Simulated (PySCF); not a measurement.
C₂H₆Sb, charge -1, singlet, at a GFN2-xTB geometry of the parent state (a state made from the parent by changing its charge) (core potentials on Sb) (in this run its highest filled SCF level lies above zero, so its values depend strongly on the basis, on diffuse functions most of all); PySCF with BLYP/def2-SVP.

Here is a job for PySCF.
```python
from pyscf import gto, scf, dft

mol = gto.Mole()
mol.atom = '''
    Sb    0.271422   -0.029248    0.319029
    C     0.477766    0.265396   -1.834885
    H     1.524677    0.350279   -2.099457
    H    -0.038614    1.171783   -2.130321
    H     0.044764   -0.577527   -2.361629
    C    -1.904786   -0.111624    0.157569
    H    -2.191780   -0.931441   -0.491277
    H    -2.275157    0.817869   -0.259969
    H    -2.344313   -0.261957    1.136058
'''
mol.basis = 'def2-svp'
mol.ecp = {'Sb': 'def2-svp'}
mol.charge = -1
mol.spin = 0
mol.verbose = 4
mol.build()

mf = dft.RKS(mol)
mf.xc = 'blyp'
mf.kernel()
mf.analyze()
```

The log (banner, timings and long lists left out):

```
PySCF version 2.14.0

[INPUT] verbose = 4
[INPUT] num. atoms = 9
[INPUT] num. electrons = 42
[INPUT] charge = -1
[INPUT] spin (= nelec alpha-beta = 2S) = 0
[INPUT] symmetry False subgroup None
[INPUT] Mole.unit = angstrom
[INPUT] Symbol           X                Y                Z      unit          X                Y                Z       unit  Magmom
[INPUT]  1 Sb     0.271422000000  -0.029248000000   0.319029000000 AA    0.512913244182  -0.055270709691   0.602877435794 Bohr   0.0
[INPUT]  2 C      0.477766000000   0.265396000000  -1.834885000000 AA    0.902846891629   0.501525754555  -3.467430120073 Bohr   0.0
[INPUT]  3 H      1.524677000000   0.350279000000  -2.099457000000 AA    2.881221958423   0.661931377187  -3.967398740301 Bohr   0.0
[INPUT]  4 H     -0.038614000000   1.171783000000  -2.130321000000 AA   -0.072969884574   2.214348947421  -4.025723247410 Bohr   0.0
[INPUT]  5 H      0.044764000000  -0.577527000000  -2.361629000000 AA    0.084591700240  -1.091367859542  -4.462832017830 Bohr   0.0
[INPUT]  6 C     -1.904786000000  -0.111624000000   0.157569000000 AA   -3.599523865906  -0.210938788928   0.297762255722 Bohr   0.0
[INPUT]  7 H     -2.191780000000  -0.931441000000  -0.491277000000 AA   -4.141863925299  -1.760168391191  -0.928378981298 Bohr   0.0
[INPUT]  8 H     -2.275157000000   0.817869000000  -0.259969000000 AA   -4.299423620387   1.545548415772  -0.491270210877 Bohr   0.0
[INPUT]  9 H     -2.344313000000  -0.261957000000   1.136058000000 AA   -4.430109520257  -0.495026986413   2.146838481621 Bohr   0.0

nuclear repulsion = 125.681915368105
number of shells = 40
number of NR pGTOs = 151
number of NR cGTOs = 84
basis = def2-svp
ecp = {'Sb': 'def2-svp'}

******** <class 'pyscf.dft.rks.RKS'> ********
method = RKS
initial guess = minao
damping factor = 0
level_shift factor = 0
DIIS = <class 'pyscf.scf.diis.CDIIS'>
diis_start_cycle = 1
diis_space = 8
diis_damp = 0
SCF conv_tol = 1e-09
SCF conv_tol_grad = None
SCF max_cycles = 50
direct_scf = True
direct_scf_tol = 1e-13
XC library pyscf.dft.libxc version 7.1.2
    S. Lehtola, C. Steigemann, M. J. T. Oliveira, and M. A. L. Marques,  SoftwareX 7, 1–5 (2018)
XC functionals = blyp
    A. D. Becke,  Phys. Rev. A 38, 3098 (1988)
    C. Lee, W. Yang, and R. G. Parr,  Phys. Rev. B 37, 785 (1988)
    B. Miehlich, A. Savin, H. Stoll, and H. Preuss,  Chem. Phys. Lett. 157, 200 (1989)
radial grids:
    Treutler-Ahlrichs [JCP 102, 346 (1995); DOI:10.1063/1.469408] (M4) radial grids

becke partition: Becke, JCP 88, 2547 (1988); DOI:10.1063/1.454033
pruning grids: <function nwchem_prune>
grids dens level: 3
symmetrized grids: False
atomic radii adjust function: <function treutler_atomic_radii_adjust>
small_rho_cutoff = 0
Set gradient conv threshold to 3.16228e-05
Initial guess from minao.
tot grids = 109048
init E= -294.704974215764
  HOMO = -0.749082354057459  LUMO = -0.599997930242164  gap/eV = 4.05679
cycle= 1 E= -317.606503719288  delta_E= -22.9  |g|= 2.97  |ddm|= 10.5
  HOMO = 0.266767219312651  LUMO = 0.273858613100589  gap/eV = 0.19297
cycle= 2 E= -305.926531791315  delta_E= 11.7  |g|= 7.49  |ddm|= 38.9
  HOMO = 0.169912767376806  LUMO = 0.221856629908512  gap/eV = 1.41346
cycle= 3 E= -319.755588742595  delta_E= -13.8  |g|= 0.64  |ddm|= 38.2
  HOMO = 0.0927604013976069  LUMO = 0.171231099002656  gap/eV = 2.13530
cycle= 4 E= -319.799038968267  delta_E= -0.0435  |g|= 0.491  |ddm|= 1.78
  HOMO = 0.0986913025113836  LUMO = 0.187693290296085  gap/eV = 2.42187
cycle= 5 E= -319.873092911944  delta_E= -0.0741  |g|= 0.139  |ddm|= 0.826
  HOMO = 0.103376744694753  LUMO = 0.186069853588851  gap/eV = 2.25019
cycle= 6 E= -319.878370185027  delta_E= -0.00528  |g|= 0.031  |ddm|= 0.177
  HOMO = 0.104402201071609  LUMO = 0.187866374569051  gap/eV = 2.27118
cycle= 7 E= -319.878708851321  delta_E= -0.000339  |g|= 0.0029  |ddm|= 0.0594
  HOMO = 0.103763530696273  LUMO = 0.187462684472417  gap/eV = 2.27757
cycle= 8 E= -319.878712062138  delta_E= -3.21e-06  |g|= 0.000302  |ddm|= 0.00831
  HOMO = 0.103801359280885  LUMO = 0.187479285827829  gap/eV = 2.27699
cycle= 9 E= -319.878712093277  delta_E= -3.11e-08  |g|= 6.97e-05  |ddm|= 0.000627
  HOMO = 0.103811077693381  LUMO = 0.18748446456803  gap/eV = 2.27687
cycle= 10 E= -319.878712094929  delta_E= -1.65e-09  |g|= 3.61e-05  |ddm|= 0.000194
  HOMO = 0.103811332425886  LUMO = 0.187484680028181  gap/eV = 2.27687
cycle= 11 E= -319.878712095317  delta_E= -3.88e-10  |g|= 7.53e-06  |ddm|= 5.09e-05
  HOMO = 0.103810560178921  LUMO = 0.187484369082972  gap/eV = 2.27688
Extra cycle  E= -319.878712095259  delta_E= 5.76e-11  |g|= 1.55e-05  |ddm|= 3.26e-05
converged SCF energy = -319.878712095259
**** SCF Summaries ****
Total Energy =                        -319.878712095259175
Nuclear Repulsion Energy =             125.681915368104555
One-electron Energy =                 -785.294021421010029
Two-electron Energy =                  339.733393957646285
Two-electron Coulomb Energy =          372.309410780972939
DFT Exchange-Correlation Energy =      -32.576016823326654
HOMO-LUMO gap [eV] =                     2.276880313851832
**** MO energy ****
MO #1   energy= -9.72014190281297  occ= 2
MO #2   energy= -9.72009923065469  occ= 2
MO #3   energy= -5.22060120888223  occ= 2
MO #4   energy= -3.4922697911652   occ= 2
MO #5   energy= -3.48873206785197  occ= 2
MO #6   energy= -3.47810562884912  occ= 2
MO #7   energy= -0.931544740934197 occ= 2
MO #8   energy= -0.930148414253087 occ= 2
MO #9   energy= -0.920588278422739 occ= 2
MO #10  energy= -0.917593619665754 occ= 2
MO #11  energy= -0.915854841917174 occ= 2
MO #12  energy= -0.426356208908162 occ= 2
MO #13  energy= -0.407149709536315 occ= 2
MO #14  energy= -0.215406013473741 occ= 2
MO #15  energy= -0.17255284162925  occ= 2
MO #16  energy= -0.167615241332936 occ= 2
MO #17  energy= -0.158546132789915 occ= 2
MO #18  energy= -0.155193460901948 occ= 2
MO #19  energy= -0.0423189026147828 occ= 2
MO #20  energy= 0.00274671165816187 occ= 2
MO #21  energy= 0.103810560178921  occ= 2
MO #22  energy= 0.187484369082972  occ= 0
MO #23  energy= 0.200420155748905  occ= 0
MO #24  energy= 0.251737726310191  occ= 0
MO #25  energy= 0.261460234477145  occ= 0
MO #26  energy= 0.267869200293316  occ= 0
MO #27  energy= 0.268633672879445  occ= 0
MO #28  energy= 0.292047488234903  occ= 0
MO #29  energy= 0.305989155056587  occ= 0

WARN: System has nonzero charge -1; the dipole moment is origin-dependent.
Location of origin: [0. 0. 0.]

Dipole moment(X, Y, Z, Debye): -0.55531,  0.05984, -0.65263
```
